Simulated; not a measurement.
A set of 12 reactions (ligand exchange), with CCSD(T)/CBS values in kJ/mol:

```tsv
reaction	ΔE
`[AlH2][C@H]1[SiH2][Si@@H]1S` + `[F][Al]([F])[SH]` → `[F][Al]([F])[S][AlH2]` + `S[SiH]1C[SiH2]1`	-103.1
`N[SiH]([SiH3])[SnH3]` + `[NH2][Al]([NH2])[F]` → `[NH2][Al]([F])[NH][SiH3]` + `N[SiH2][SnH3]`	-53.6
`[AlH2][SiH2][O][AlH][SiH3]` + `OC(F)[SiH3]` → `FC([SiH3])O[SiH3]` + `[AlH2][O][SiH2][AlH2]`	-21.8
`O[SiH]([SiH3])[AlH][Cl]` + `O[SiH3]` → `O[SiH]([SiH3])O[SiH3]` + `[AlH2][Cl]`	-121.9
`C=C[CH2][GaH][Cl]` + HCl → `[Cl][GaH][Cl]` + `C=CC`	-120.1
`O[SiH](S)CCl` + PH₃ → `O[SiH](P)S` + `CCl`	-21.7
`O=C[SiH](O)CF` + HCl → `O[SiH](Cl)CF` + `C=O`	-121.2
`[NH2][Al]([SiH3])[SiH2]O` + `OBF` → `O[SiH2]OBF` + `[NH2][AlH][SiH3]`	-116.0
`[CH3][SnH2][AlH2]` + `N=C=O` → `[CH3][SnH2][N]=C=O` + `[AlH3]`	-15.1
`[F][In]([Cl])[O][SiH3]` + H₂S → `[F][In]([SH])[O][SiH3]` + HCl	11.8
`C[N](C)[MgH]` + CH₃OH → `C[O][MgH]` + `CNC`	-77.1
`[F][GeH]([F])[GeH3]` + HCl → `[F][GeH]([Cl])[GeH3]` + H–F	-14.8
```

Calculated with an electronic-structure code (gas phase, PBE0-D4/def2-TZVP geometries, no zero-point term in ΔE). CCSD(T)/CBS is the MP2 limit (def2-TZVPP, def2-QZVPP) plus CCSD(T) − MP2 in def2-TZVPP, frozen cores. This one scheme is used for every species. DFT in def2-TZVPP. B3LYP here is the variant with VWN-RPA as its local correlation; programs differ in this. Elements past krypton have def2 core potentials. For Ga, Ge, In, Mg, Sn outer-core shells are correlated without core-valence functions, which leaves a few kJ/mol of doubt a bond. Scalar relativity is left out up to krypton. Each species was taken in one conformer, which may not be the lowest. Close contacts that the SMILES don't draw, and that count in the energies: Al···F 1.99 Å in `[F][Al]([F])[S][AlH2]`; H···Al 1.82 Å in `[AlH2][SiH2][O][AlH][SiH3]`.

Give the mean, mean absolute and largest difference (level minus CCSD(T)/CBS, kJ/mol) for: PBE-D4, B3LYP-D4, B2PLYP, r2SCAN, PBE0, B3LYP, MP2/def2-TZVPP, CCSD/def2-TZVPP, CCSD(T)/def2-TZVPP, MP2/def2-QZVPP, SCS-MP2/def2-QZVPP, HF/CBS(def2), MP2/CBS(def2), CCSD/CBS(def2). (An estimate is asked.)

The program gave:
| level | mean | mean absolute | largest |
| --- | --- | --- | --- |
| PBE-D4 | 12.3 | 14.3 | 45.3 |
| B3LYP-D4 | -0.4 | 3.4 | -15.3 |
| B2PLYP | -3.5 | 5.3 | -23.6 |
| r2SCAN | 2.6 | 6.4 | 21.6 |
| PBE0 | 6.0 | 9.6 | 27.3 |
| B3LYP | -2.4 | 6.2 | -28.7 |
| MP2/def2-TZVPP | -3.4 | 4.5 | -10.1 |
| CCSD/def2-TZVPP | -2.0 | 4.3 | -15.8 |
| CCSD(T)/def2-TZVPP | 0.5 | 2.1 | 4.8 |
| MP2/def2-QZVPP | -4.0 | 4.3 | -9.4 |
| SCS-MP2/def2-QZVPP | -6.2 | 7.6 | -26.2 |
| HF/CBS(def2) | -19.0 | 24.5 | -91.0 |
| MP2/CBS(def2) | -3.9 | 4.2 | -7.9 |
| CCSD/CBS(def2) | -2.5 | 3.1 | -13.1 |

The largest T1 diagnostic in the set is 0.018, for `N=C=O` (customary mark 0.02).

CCSD(T)/CBS is a level of theory with its own doubt, and the functionals carry their triple-zeta basis error, so these figures describe this set and don't rank the functionals.

Wall-clock times of runs on species here (2 to 13 atoms): PBE-D4/def2-TZVPP single point (45 runs), 0.2 to 7.5 s each on 2 to 4 threads; PBE0-D4/def2-TZVPP single point (45 runs), 0.15 to 10 s each on 2 to 4 threads; CCSD(T)/def2-QZVPP single point (12 runs), 0.75 to 87 s each on 2 to 4 threads, plus one NVIDIA H100 GPU for one of the runs; MP2/def2-QZVPP single point (33 runs), 3.3 to 45 s each on 2 to 4 threads, plus one NVIDIA H100 GPU for 3 of the runs; CCSD(T)/def2-TZVPP single point (45 runs), 0.25 s to 15 min each on 2 to 4 threads, plus one NVIDIA H100 GPU for 4 of the runs; PBE0-D4/def2-TZVP vibrational analysis (40 runs), 1.2 s to 5.3 min each on 2 to 4 threads, plus one NVIDIA H100 GPU for 3 of the runs. They ran on various AMD EPYC, Arm Neoverse and Intel Xeon processors (where recorded). Some hosts and some GPUs were shared, and the program was a development build.
